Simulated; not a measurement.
Question: The mean radii <r> (bohr) of the occupied orbitals of an atom or ion are listed with their occupations. All-electron calculation, scalar-relativistic Kohn-Sham, LDA (Slater exchange, Perdew-Zunger correlation), spin-polarised, spherical densities, point nucleus. Program: a radial shooting solver on a logarithmic mesh with Libxc functionals.

orbital  occ.      <r>
1s down     1  0.01082
1s up       1  0.01082
2s up       1  0.04543
2s down     1  0.04543
2p up       3  0.04467
2p down     3  0.04467
3s up       1   0.1181
3s down     1   0.1181
3p up       3   0.1263
3p down     3   0.1263
3d up       5   0.1160
3d down     5   0.1160
4s up       1   0.2524
4s down     1   0.2524
4p up       3   0.2796
4p down     3   0.2795
4d up       5   0.2885
4d down     5   0.2884
4f up       7   0.2756
4f down     7   0.2755
5s up       1   0.5014
5s down     1   0.5004
5p up       3   0.5716
5p down     3   0.5708
5d up       5   0.6411
5d down     5   0.6410
6s up       1   0.9768
6s down     1   0.9829
5f up       7   0.7496
6p up       3    1.138
6p down     3    1.147

Name the element and its charge. Open shells, if any, are filled with parallel spins first.

Answer: Z = 106, seaborgium, charge +13: Sg13+ in [Rn] 5f7. The 1s radius gives Z: for a bare nucleus <r> = (2 gamma + 1)/(2Z) with gamma = sqrt(1 - (Z/c)^2), 0.0107 bohr for Z = 106, and screening makes it slightly larger (0.01082 here). The occupations add up to 93, and the charge is Z minus that.

Timing: the run behind this took 0.51 s on one thread (processor not recorded).
